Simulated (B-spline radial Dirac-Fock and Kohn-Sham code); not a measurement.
Atomic SCF run for Th⁶⁺

ΔSCF core binding energies without Breit or QED terms, calculated with an atomic code on a B-spline grid. Keys: rel is the Hamiltonian (dirac, or spin-free x2c and nr, where L3 and M5 stand for the whole 2p and 3d shells), method is hf or an exchange,correlation pair (spin-unpolarised, also for the hole states), nuc the nuclear model, radius_factor scales its radius, rmax is the box in bohr, h the logarithmic mesh step, order the B-spline order, points the quadrature points per cell, c_factor scales the speed of light, and damp, ndamp, maxit and tol steer the iteration. The run stops when the commutator error falls below 10·tol·max(1, Z/10), or the numerical noise floor, and the energy has settled to about 1e-8 Ha; the virial ratio is −V/T.

Input (task.json):

```json
{"items": [{"Z": 90, "q": 6, "cfg": [[1, 0, 2], [2, 0, 2], [2, 1, 6], [3, 0, 2], [3, 1, 6], [3, 2, 10], [4, 0, 2], [4, 1, 6], [4, 2, 10], [4, 3, 14], [5, 0, 2], [5, 1, 6], [5, 2, 10], [6, 0, 2], [6, 1, 4]], "A": 232, "rrms": 5.7848, "do": "settings", "holes": ["K", "L3", "M5"],
  "settings": [{"rel": "dirac", "method": "hf", "nuc": "fermi", "radius_factor": 1.0, "rmax": 25.0, "h": 0.3, "order": 8, "points": 10, "c_factor": 1.0, "maxit": 60, "damp": 0.5, "ndamp": 3, "tol": 1e-08}]}]}
```

Command: `python xray2_run.py task.json out`

Ground-state iterations:

```
iter   energy (Ha)        error
   1   -26493.99372631  3.28e+00
   2   -26502.46624614  3.15e-01
   3   -26503.27717044  9.98e-02
   4   -26503.35294553  3.70e-02
   5   -26503.36502491  9.96e-03
   6   -26503.36571879  2.33e-03
   7   -26503.36576829  2.28e-04
   8   -26503.36576915  4.04e-05
   9   -26503.36576916  1.03e-06
  10   -26503.36576916  1.93e-07
```

The ground state converged in 10 iterations, with total energy -26503.36577 Ha, virial ratio 1.82736 and highest orbital energy -82.60 eV. ΔSCF binding energies: K (1s) 110399.3 eV, L3 (2p3/2) 16429.2 eV, M5 (3d5/2) 3414.2 eV.
